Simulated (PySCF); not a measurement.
Species: TiCp*H3, C10H18Ti (singlet state).
Geometry (PBE0-D3(BJ)/def2-SVP, Å), atoms numbered from 1 in this order:
```xyz
29
C10H18Ti angstrom
Ti     0.0216   -0.0420   -1.6809
C     -1.5547   -2.2022    0.4707
C     -0.7026   -0.9863    0.3116
C      0.7220   -0.9556    0.3200
C      1.6018   -2.1608    0.3195
C      1.1412    0.4044    0.2943
C      2.5445    0.9088    0.3586
C     -0.0279    1.2228    0.2617
C     -0.0409    2.7150    0.3076
C     -1.1613    0.3617    0.2646
C     -2.5925    0.7762    0.1859
H     -1.7020   -2.4256    1.5415
H     -1.0958   -3.0845    0.0050
H     -2.5453   -2.0646    0.0175
H      2.6358   -1.9045    0.0554
H      1.2497   -2.9142   -0.4022
H      1.6130   -2.6399    1.3128
H      2.6719    1.8263   -0.2329
H      2.8222    1.1460    1.3998
H      3.2591    0.1684   -0.0239
H      0.7860    3.1466   -0.2731
H      0.0628    3.0688    1.3477
H     -0.9751    3.1239   -0.0985
H     -2.6930    1.8162   -0.1509
H     -3.0828    0.6901    1.1701
H     -3.1549    0.1411   -0.5155
H      1.6494   -0.2790   -2.1690
H     -0.5910    1.4573   -2.2452
H     -0.9806   -1.3565   -2.1218
```

Computed, not measured: PBE0-D3(BJ)/def2-SVP geometry optimisation, gas phase (PySCF).

**Question.** Which atoms are bound to Ti1, and at what distances?

**Answer.** 8 atoms: H29 1.711 Å, H28 1.715 Å, H27 1.716 Å, C4 2.308 Å, C10 2.312 Å, C6 2.314 Å, C8 2.319 Å, C3 2.321 Å. The nearest atom not counted as bound is C11, at 3.31 Å (others tie with it).

**Question.** List the angles at Ti1, the widest 15.

**Answer.** 
| angle | degrees | distance of the outer atoms (Å) |
| --- | --- | --- |
| C10–Ti1–H27 | 138.5 | 3.77 |
| C4–Ti1–H28 | 137.7 | 3.76 |
| C6–Ti1–H29 | 130.7 | 3.67 |
| C8–Ti1–H29 | 128.5 | 3.64 |
| C3–Ti1–H28 | 121.8 | 3.54 |
| C3–Ti1–H27 | 119.0 | 3.49 |
| H28–Ti1–H29 | 112.2 | 2.84 |
| H27–Ti1–H29 | 112.1 | 2.84 |
| H27–Ti1–H28 | 111.5 | 2.84 |
| C8–Ti1–H27 | 109.5 | 3.31 |
| C6–Ti1–H28 | 106.6 | 3.25 |
| C4–Ti1–H29 | 95.6 | 3.00 |
| C10–Ti1–H29 | 92.9 | 2.95 |
| C10–Ti1–H28 | 86.6 | 2.80 |
| C4–Ti1–H27 | 84.5 | 2.74 |

**Question.** Describe the arrangement about Ti1 in numbers.

**Answer.** Angles from 35.8° to 138.5°. Some of the bound atoms are bonded to each other. The Ti–C distances aren't all alike: 2.308 to 2.321 Å.

**Question.** What are the other bond lengths?

**Answer.** C2–C3 and 4 like bonds 1.493 Å; C3–C4 and 4 like bonds 1.425 Å. (A selection.)

**Question.** Give some angles away from the centre.

**Answer.** Ti1–C3–C2 126.9°, Ti1–C3–C4 71.6°, C2–C3–C4 126.0°, C4–C3–C10 107.6°, Ti1–C4–C3 72.5°, Ti1–C4–C5 119.9°, C5–C4–C6 126.7°, Ti1–C6–C7 123.8°, Ti1–C8–C9 124.8°.

Point group: near Cs, missed by 0.16 Å at most; the miss may be what the optimiser left on a soft mode. Charge 0, singlet. No PBE0-D3(BJ)/def2-SVP frequencies stand behind this structure, so it isn't proved a minimum.

On 2 threads, Intel Xeon Platinum 8488C (x86_64), shared host with 96 logical CPUs at a one-minute load of 23, this took 4.8 min wall, 11 min CPU and 1.7 GiB of memory at its peak. That covers the optimisation of the geometry.
